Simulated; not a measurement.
Coulomb parameter of the 6d shell of the dubnium ion Db+ in the model configuration [Rn] 5f14 6d1 7s2 7p1, as a second difference U = [E(n + 0.5) + E(n - 0.5) - 2 E(n)] / (0.5)^2 with all orbitals relaxed. "Bare": the charge of the atom changes with n. "Screened": the 7p shell takes up the change at fixed total charge, which measures U(6d,6d) + U(7p,7p) - 2 U(6d,7p). All-electron calculation, Dirac Kohn-Sham, BLYP, spin-unpolarised, spherical densities, finite nucleus; open shells are shared between the two j in proportion to 2j + 1; Fermi nuclear charge, rms radius 5.96 fm (estimated from 0.836 A^(1/3) + 0.57 fm). Program: a radial shooting solver on a logarithmic mesh with Libxc functionals.

\begin{tabular}{lrr}
case & configuration & E - E(n) (eV) \\ \hline
start & [Rn] 5f14 6d1 7s2 7p1 & 0.000 \\
bare +0.5 & [Rn] 5f14 6d1.5 7s2 7p1 & -5.388 \\
bare -0.5 & [Rn] 5f14 6d0.5 7s2 7p1 & 7.581 \\
screened +0.5 & [Rn] 5f14 6d1.5 7s2 7p0.5 & -2.325 \\
screened -0.5 & [Rn] 5f14 6d0.5 7s2 7p1.5 & 2.659 \\
\end{tabular}

U(bare) = 8.771 eV, U(screened by 7p) = 1.335 eV.

Run times: 5 timed runs behind this needed 0.24 to 0.26 s of wall time each (median 0.25 s), on one thread (processor not recorded).
